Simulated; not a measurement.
Wavefunction ladder for CH$_{5}$BO$_{2}$Si, SMILES `O=CBO[SiH3]`

```xyz
10

O     0.471   -1.197   -1.141
C    -0.544   -0.631   -1.487
B    -1.145    0.529   -0.540
O    -0.470    0.790    0.578
Si    0.926    0.172    1.274
H    -1.025   -0.930   -2.444
H    -2.143    1.138   -0.803
H     2.104    0.424    0.415
H     0.759   -1.256    1.622
H     1.065    0.960    2.525
```

The species carries charge 0 and has multiplicity 1. The structure was optimised at the PBE0-D4/def2-TZVP level. It is one conformer, not always the lowest. Frozen core, restricted reference, the Gaussian-basis code of the program. CBS rows extrapolate triple and quadruple zeta; past MP2 they add the triple-zeta difference.

```csv
basis,HF (Eh),MP2 corr.,CCSD corr.,(T),CCSD(T) total
def2-SVP,-503.92432,?,-0.71372,-0.02068,?
def2-TZVPP,-504.28725,-0.83768,?,-0.03467,?
def2-QZVPP,-504.30676,-0.90096,–,–,–
CBS(def2),?,?,-0.98368,as TZ,?
```

Task: Fill in the withheld values. (Best estimate.)

Result: Computed: def2-SVP MP2 corr.: -0.66929; def2-SVP CCSD(T) total: -504.65872; def2-TZVPP CCSD corr.: -0.87352; def2-TZVPP CCSD(T) total: -505.19544; CBS(def2) HF (Eh): -504.30944; CBS(def2) MP2 corr.: -0.94783; CBS(def2) CCSD(T) total: -505.32779.

Wall-clock times of runs on this molecule (10 atoms): PBE0-D4/def2-SVP single point, 0.9 s; PBE0-D4/def2-TZVPP single point, 2.2 s; PBE0-D4/def2-QZVPP single point, 6.5 s; MP2/def2-QZVPP single point, 18 s; CCSD(T)/def2-TZVPP single point, 1.7 min; PBE0-D4/def2-TZVP vibrational analysis, 1.9 min. They ran on 4 threads (processor not recorded). The program was a development build.
